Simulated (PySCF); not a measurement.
PySCF was given this input:
```python
from pyscf import gto, scf, dft

mol = gto.Mole()
mol.atom = '''
    Se    0.000000    0.000000    0.000000
'''
mol.basis = 'def2-svp'
mol.charge = 0
mol.spin = 2
mol.verbose = 3
mol.build()

mf = dft.UKS(mol)
mf.xc = 'pbe'
mf.kernel()
```

Task: What <S^2> does PBE/def2-SVP in PySCF give?

Result: 2.002

Task: What HOMO energy does PBE/def2-SVP give?

Result: -5.40 eV

Task: What total energy does PBE/def2-SVP give?

Result: -2400.830176 Ha

Task: What number of basis functions does PBE/def2-SVP give?

Result: 32

These values belong to the state on which the SCF converged, which isn't shown to be the lowest.
